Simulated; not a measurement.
Reaction (redistribution): `BN(C=C)[SiH2]C` + `BC` → `B[SiH2]C` + `BN(C)C=C`

Isolated molecules relaxed with PBE0-D4/def2-TZVP; ΔE leaves out vibrations. CCSD(T)/CBS is the MP2 limit (def2-TZVPP, def2-QZVPP) plus CCSD(T) − MP2 in def2-TZVPP, frozen cores. This one scheme is used for every species. DFT in def2-TZVPP. B3LYP here is the variant with VWN-RPA as its local correlation; programs differ in this. HSE06 is defined as in plane-wave codes. One conformer a species, not always the lowest.

(1) Is it downhill or uphill in electronic energy at CCSD(T)/CBS, and by how much? (Estimate.)

(2) What do these levels give: B3LYP-D4, r2SCAN0-D4, HSE06-D4, BHLYP-D4, CAM-B3LYP-D4, ωB97X-V, r2SCAN0, RPA@PBE/def2-TZVPP, MP2/def2-QZVPP, SCS-MP2/def2-QZVPP, MP2/CBS(def2), CCSD/CBS(def2)? (An estimate is asked.)

Largest T1 diagnostic among the species: 0.013.

Answers

(1) Computed: Uphill: ΔE = +31.3 kcal/mol.

(2) The program gave: B3LYP-D4 31.1, r2SCAN0-D4 31.4, HSE06-D4 29.3, BHLYP-D4 32.4, CAM-B3LYP-D4 31.4, ωB97X-V 30.2, r2SCAN0 31.0, RPA@PBE/def2-TZVPP 29.3, MP2/def2-QZVPP 33.6, SCS-MP2/def2-QZVPP 32.5, MP2/CBS(def2) 33.8, CCSD/CBS(def2) 31.3 kcal/mol.

Leaving LDA and LC-ωPBE aside and taking each functional with its dispersion term where it has one, the values, not all of them listed here, spread over 4.3 kcal/mol, from PBE-D4 to BHLYP-D4. LDA lies +0.9 kcal/mol from PBE without D4. From PBE to PBE0 (25 % exact exchange), in def2-TZVPP and without D4, ΔE moves by +1.3 kcal/mol. The D4 term adds +1.7 kcal/mol with B3LYP and +1.0 kcal/mol with PBE0; it sums over pairs of atoms, weighted by their polarisabilities, and B3LYP, whose exchange is more repulsive, gets the larger term.

Wall times of runs on species here (7 to 16 atoms): LC-wPBE/def2-TZVPP single point (3 runs), 1.5 to 4.6 s each on 2 to 4 threads; CAM-B3LYP-D4/def2-TZVPP single point (4 runs), 1.6 to 6.5 s each on 2 to 4 threads; CCSD(T)/def2-QZVPP single point, 6.5 s on one NVIDIA H100 GPU, with 2 threads; PBE0-D4/def2-TZVP vibrational analysis (4 runs), 38 s to 5.8 min each on 2 to 4 threads. They ran on Arm Neoverse V2 or Intel Xeon Platinum 8488C (where recorded). Some hosts and some GPUs were shared with other jobs. The program was a development build.
